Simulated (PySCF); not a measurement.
C4H7O, charge -1, singlet, at a GFN2-xTB geometry of the parent state (a state made from the parent by changing its charge) (in this run its highest filled SCF level lies above zero, so its values depend strongly on the basis, on diffuse functions most of all); DF-PBE0/cc-pVDZ (PySCF).

Input for PySCF:
```python
from pyscf import gto, scf, dft

mol = gto.Mole()
mol.atom = '''
    C    -1.98606156    0.38777513   -0.02319402
    C    -0.63409118    0.43769205    0.54985105
    C     0.48260492   -0.15837745   -0.10825148
    C     1.81371040   -0.02607270    0.60358398
    O     0.37954257   -0.74434792   -1.18547737
    H    -1.96593829   -0.14902495   -0.96898695
    H    -2.37617628    1.39690193   -0.18006052
    H    -2.67898810   -0.10345583    0.66504900
    H    -0.48396581    0.93925237    1.49408330
    H     1.75744172   -0.48877297    1.58687357
    H     2.59133250   -0.51130391    0.02076336
    H     2.06297815    1.02508457    0.73416001
'''
mol.basis = 'cc-pvdz'
mol.charge = -1
mol.verbose = 4
mol.build()

mf = dft.RKS(mol)
mf.xc = 'pbe0'
mf = mf.density_fit(auxbasis='def2-universal-jkfit')
mf.kernel()
```

It wrote (shortened):

```
PySCF version 2.14.0

[INPUT] verbose = 4
[INPUT] num. atoms = 12
[INPUT] num. electrons = 40
[INPUT] charge = -1
[INPUT] spin (= nelec alpha-beta = 2S) = 0
[INPUT] symmetry False subgroup None
[INPUT] Mole.unit = angstrom
[INPUT] Symbol           X                Y                Z      unit          X                Y                Z       unit  Magmom
[...]
nuclear repulsion = 167.894591617148
number of shells = 46
number of NR pGTOs = 179
number of NR cGTOs = 105
basis = cc-pvdz
ecp = {}

******** <class 'pyscf.df.df_jk.DFRKS'> ********
method = DFRKS
initial guess = minao
damping factor = 0
level_shift factor = 0
DIIS = <class 'pyscf.scf.diis.CDIIS'>
diis_start_cycle = 1
diis_space = 8
diis_damp = 0
SCF conv_tol = 1e-09
SCF conv_tol_grad = None
SCF max_cycles = 50
direct_scf = False
XC library pyscf.dft.libxc version 7.1.2
    S. Lehtola, C. Steigemann, M. J. T. Oliveira, and M. A. L. Marques,  SoftwareX 7, 1–5 (2018)
XC functionals = pbe0
    C. Adamo and V. Barone,  J. Chem. Phys. 110, 6158 (1999)
    M. Ernzerhof and G. E. Scuseria,  J. Chem. Phys. 110, 5029 (1999)
radial grids:
    Treutler-Ahlrichs [JCP 102, 346 (1995); DOI:10.1063/1.469408] (M4) radial grids

becke partition: Becke, JCP 88, 2547 (1988); DOI:10.1063/1.454033
pruning grids: <function nwchem_prune>
grids dens level: 3
symmetrized grids: False
atomic radii adjust function: <function treutler_atomic_radii_adjust>
small_rho_cutoff = 0
Set gradient conv threshold to 3.16228e-05
Initial guess from minao.
tot grids = 139216
******** <class 'pyscf.df.df.DF'> ********
auxbasis = def2-universal-jkfit
init E= -232.029033603446
[...]
cycle= 1 E= -231.388971804357  delta_E= 0.64  |g|= 0.903  |ddm|= 3.23
[...]
cycle= 2 E= -230.741588297487  delta_E= 0.647  |g|=  1.9  |ddm|=  6.8
[...]
cycle= 3 E= -231.552170431841  delta_E= -0.811  |g|= 0.334  |ddm|= 6.02
[...]
cycle= 4 E= -231.576818788645  delta_E= -0.0246  |g|= 0.135  |ddm|= 0.519
[...]
cycle= 5 E= -231.581019840502  delta_E= -0.0042  |g|= 0.0413  |ddm|= 0.16
[...]
cycle= 6 E= -231.581440869946  delta_E= -0.000421  |g|= 0.00947  |ddm|= 0.0449
[...]
cycle= 7 E= -231.58146484635  delta_E= -2.4e-05  |g|= 0.00202  |ddm|= 0.017
[...]
cycle= 8 E= -231.581465705896  delta_E= -8.6e-07  |g|= 0.000654  |ddm|= 0.00283
[...]
cycle= 9 E= -231.581465816444  delta_E= -1.11e-07  |g|= 0.000127  |ddm|= 0.00132
[...]
cycle= 10 E= -231.58146582127  delta_E= -4.83e-09  |g|= 2.03e-05  |ddm|= 0.000295
[...]
cycle= 11 E= -231.581465821371  delta_E= -1.01e-10  |g|= 9.23e-06  |ddm|= 3.4e-05
[...]
Extra cycle  E= -231.581465821327  delta_E= 4.44e-11  |g|= 1.73e-05  |ddm|= 4.25e-05
converged SCF energy = -231.581465821327
```
